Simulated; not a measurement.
Pd2+, 44 electrons, occupied as [Kr] 4d8 (the NIST ground configuration).

All-electron calculation, Dirac Kohn-Sham, exchange-only LDA, spin-unpolarised, spherical densities, finite nucleus; open shells fill j = l - 1/2 first; Fermi nuclear charge, rms radius 4.5318 fm. Program: a radial shooting solver on a logarithmic mesh with Libxc functionals.

Energy parts (Ry):
total: -10073.45750
kinetic: 10525.12931
electron-nucleus: -24362.46772
Hartree: 4032.42758
exchange: -268.54667

Orbitals (lengths in bohr, moments of r in powers of bohr; r(max) is where P^2 peaks):
orbital  occ.  eigenvalue (Ry)   r(max)  small-component weight
1s1/2       2        -1774.510  0.02068                2.83e-02
2s1/2       2        -260.5523   0.1171                5.90e-03
2p1/2       2        -241.9543  0.09052                5.92e-03
2p3/2       4        -230.2585  0.09470                5.69e-03
3s1/2       2        -48.35939   0.3424                1.64e-03
3p1/2       2        -41.01089   0.3287                1.59e-03
3p3/2       4        -38.97224   0.3386                1.53e-03
3d3/2       4        -25.90731   0.2803                1.41e-03
3d5/2       6        -25.50043   0.2832                1.40e-03
4s1/2       2         -7.99552   0.8496                4.15e-04
4p1/2       2         -5.70802   0.8900                3.60e-04
4p3/2       4         -5.37208   0.9152                3.42e-04
4d3/2       4         -1.93452    1.070                2.05e-04
4d5/2       4         -1.89585    1.081                2.01e-04
5s1/2       0         -1.43154    2.283                6.12e-05
5p1/2       0         -1.00043    2.688                4.34e-05
5p3/2       0         -0.96955    2.765                4.15e-05

The highest occupied level is 4d5/2 at -25.794 eV. Summed over all electrons, <r^2> = 30.75 bohr^2, which gives a Langevin (diamagnetic) susceptibility term of -24.4 x 10^-6 cm^3/mol. The electron density at the nucleus is 1.322e+05 e/bohr^3. The density falls to 0.001 e/bohr^3 at r = 3.39 bohr. For comparison, the ionisation energy in NIST's Atomic Spectra Database is 32.930 eV (semi-empirical). In exact Kohn-Sham theory the highest level is minus the ionisation energy, but local and semilocal functionals leave it too shallow, through self-interaction and a potential that decays too fast; potentials with the right tail come closer.

Beside tabulated values, note that spin-unpolarised runs miss the spin-polarisation part of the exchange energy of open shells.

Cost: the run behind this took 0.11 s (wall time) on one thread of Intel Xeon Platinum 8375C. The host was shared with other jobs.
